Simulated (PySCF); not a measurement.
Constitutional and geometric isomers with formula CH6O2Si. All species are isolated molecules in the gas phase. One relaxed conformer stands for each flexible species; it need not be the lowest. Strings in code marks are SMILES.

The HOMO from two functionals at the same geometries (B3LYP-D3(BJ)/def2-TZVP), both in PySCF: PBE-D3(BJ)/def2-TZVP and ωB97X-D3(BJ)/def2-TZVP. 

| species | PBE-D3(BJ)/def2-TZVP (eV) |
|---|---|
| `[SiH2](CO)O` | -5.93 |
| `C(O)(O)[SiH3]` (H–O–C–Si torsion 176°, Si–C–O–H torsion 58°) | -6.36 |
| `OCO[SiH3]` (H–O–C–O torsion -66°, O–C–O–Si torsion -57°) | -6.84 |
| `C[SiH](O)O` (O–Si–O–H torsion 118°, O–Si–O–H torsion -51°) | -6.87 |

Question: What does ωB97X-D3(BJ)/def2-TZVP give for each?

Answer: 
- `[SiH2](CO)O`: -9.99
- `C(O)(O)[SiH3]` (H–O–C–Si torsion 176°, Si–C–O–H torsion 58°): -10.38
- `OCO[SiH3]` (H–O–C–O torsion -66°, O–C–O–Si torsion -57°): -10.98
- `C[SiH](O)O` (O–Si–O–H torsion 118°, O–Si–O–H torsion -51°): -10.90
Over these rows, drawn at random from the members with no instability flagged (it was tested for open shells, ions and some series alone), PBE minus ωB97X-D3(BJ): mean +4.06 eV, from +4.02 eV to +4.14 eV.
